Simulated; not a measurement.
`[CH3][GeH]([F])[NH]C(C)(C)C` + H₂O → `[CH3][GeH]([OH])[F]` + `CC(C)(C)N`  (formal hydrolysis of a Ge–N bond)

Isolated molecules relaxed with PBE0-D4/def2-TZVP; ΔE leaves out vibrations. CCSD(T)/CBS adds triple-zeta CCSD(T) − MP2 to the extrapolated MP2 energy (def2 sets, frozen cores). This one scheme is used for every species. DFT in def2-TZVPP. HSE06 is defined as in plane-wave codes. For Ge outer-core shells are correlated without core-valence functions, which leaves a few kJ/mol of doubt a bond. Scalar relativity is left out up to krypton. One conformer a species, not always the lowest.

Q: Is it downhill or uphill in electronic energy at CCSD(T)/CBS, and by how much? (Estimate.)

A: the program gave: Downhill: ΔE = -16.5 kJ/mol.

Q: What do these levels give: PBE-D4, BLYP, HSE06, MP2/def2-TZVPP, SCS-MP2/def2-TZVPP, HF/CBS(def2)? (Best estimate.)

A: Computed: PBE-D4 -22.1, BLYP -41.5, HSE06 -30.7, MP2/def2-TZVPP -16.6, SCS-MP2/def2-TZVPP -22.6, HF/CBS(def2) -44.8 kJ/mol.

Largest T1 diagnostic among the species: 0.011.

From BLYP to BHLYP (50 % exact exchange), in def2-TZVPP and without D4, ΔE moves by +4.2 kJ/mol. Leaving LDA and LC-ωPBE aside and taking each functional with its dispersion term where it has one, the values, not all of them listed here, spread over 11.9 kJ/mol, from B2PLYP to revPBE-D4. LDA lies +12.6 kJ/mol from PBE without D4. At CCSD(T), def2-SVP lies −5.0 kJ/mol from the extrapolated value and def2-TZVPP −2.6 kJ/mol.

Wall times of runs on species here (3 to 22 atoms): revPBE-D4/def2-TZVPP single point (4 runs), 0.2 to 3.2 s each on 2 to 6 threads, plus one NVIDIA H100 GPU for one of the runs; PBE0-D4/def2-TZVP vibrational analysis (3 runs), 0.8 s to 5.1 min each on 2 to 4 threads. The processor was Arm Neoverse V1 (where recorded). Some hosts and some GPUs were shared, and the program was a development build.
